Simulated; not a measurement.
All-electron atom: Rn3+ in [Hg] 6p3.

Method: scalar-relativistic Kohn-Sham, PBE, spin-unpolarised, spherical densities, point nucleus; computed with a radial shooting solver on a logarithmic mesh with Libxc functionals.

Energy parts (hartree):
part                       energy
total                 -23554.3249
kinetic                27034.3311
electron-nucleus      -59024.9568
Hartree                 8854.8410
exchange-correlation    -418.5402

Orbitals (lengths in bohr, moments of r in powers of bohr; <r^-3> diverges for s and p1/2):
orbital  occ.  eigenvalue (hartree)  <r^-3>       <r^4>      <r>      <r^2>
1s          2             -3626.597       -   2.776e-07  0.01503  0.0003147
2s          2             -661.3305       -  0.00003926  0.06322   0.004747
2p          6             -560.6875   35870  0.00003376  0.05800   0.004119
3s          2             -163.0683       -    0.001397   0.1631    0.03045
3p          6             -134.6236    8476    0.001599   0.1660    0.03196
3d         10             -107.4421   995.1    0.001228   0.1506    0.02652
4s          2             -39.75992       -     0.02950   0.3565     0.1434
4p          6             -30.45091    2143     0.04010   0.3816     0.1654
4d         10             -20.24516   225.4     0.05224   0.3987     0.1832
4f         14              -9.12222   47.99     0.07182   0.4071     0.1962
5s          2              -8.56350       -      0.6182   0.7684     0.6603
5p          6              -5.84691   446.6       1.050   0.8699     0.8504
5d         10              -2.84336   34.82       2.675    1.069      1.306
6s          2              -1.87244       -       17.66    1.774      3.511
6p          3              -1.27081   65.64       39.66    2.161      5.222

The highest occupied level is 6p at -34.580 eV. Summed over all electrons, <r^2> = 48.57 bohr^2, which gives a Langevin (diamagnetic) susceptibility term of -38.5 x 10^-6 cm^3/mol.

Cost: the run behind this took 0.18 s on one thread (processor not recorded).
